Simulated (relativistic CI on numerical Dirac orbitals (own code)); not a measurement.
Calculated at this level of theory: Dirac-Coulomb-Breit CI, KLI orbitals optimised for each configuration, model QED, unscaled Slater integrals (own radial code, finite nucleus).

Configuration list: 1s2, 1s 2s, 1s 2p, 1s 3s, 1s 3p, 1s 3d, 1s 4s, 1s 4p, 1s 4d, 1s 4f, 1s 5s, 1s 5p, 1s 5d, 1s 5f, 1s 5g, 1s 6s, 1s 6p, 1s 6d, 2s2. Levels of other configurations are missing.

At this charge energies of transitions that change n are usually good to better than 1 %, and those within a shell (Δn = 0) to a few per cent.

Outline of the computed level scheme of Cn CXI. Lowest level of each configuration: 1s2 1S_0 at 0 eV; 1s 2s 3S_1 at 154903 eV; 1s 2p 3P°_1 at 154912 eV; 1s 3p 3P°_1 at 187526 eV; 1s 3s 3S_1 at 187536 eV; 1s 3d 3D_2 at 191166 eV; 1s 4p 3P°_1 at 198347 eV; 1s 4s 3S_1 at 198352 eV; 1s 4d 3D_2 at 199848 eV.

Some strong electric-dipole decays among the lowest 27 levels: 1s 2p 1P°_1 → 1s2 1S_0 (1.0e+17 s⁻¹); 1s 2p 3P°_1 → 1s2 1S_0 (6.8e+16 s⁻¹); 1s 3p 1P°_1 → 1s2 1S_0 (3.0e+16 s⁻¹); 1s 4p 1P°_1 → 1s2 1S_0 (1.3e+16 s⁻¹); 1s 3p 3P°_1 → 1s2 1S_0 (1.3e+16 s⁻¹); 1s 3d 3D_2 → 1s 2p 3P°_1 (1.1e+16 s⁻¹); 1s 3d 3D_3 → 1s 2p 3P°_2 (9.5e+15 s⁻¹); 1s 3d 1D_2 → 1s 2p 1P°_1 (8.6e+15 s⁻¹).

LS names give the leading component of a level, which can be under half, so a name can repeat, a term be missing and a line seem to break the LS rules.

Time and hardware: a run of the calculation behind this took 2.9 s of wall time on one thread (processor not recorded).
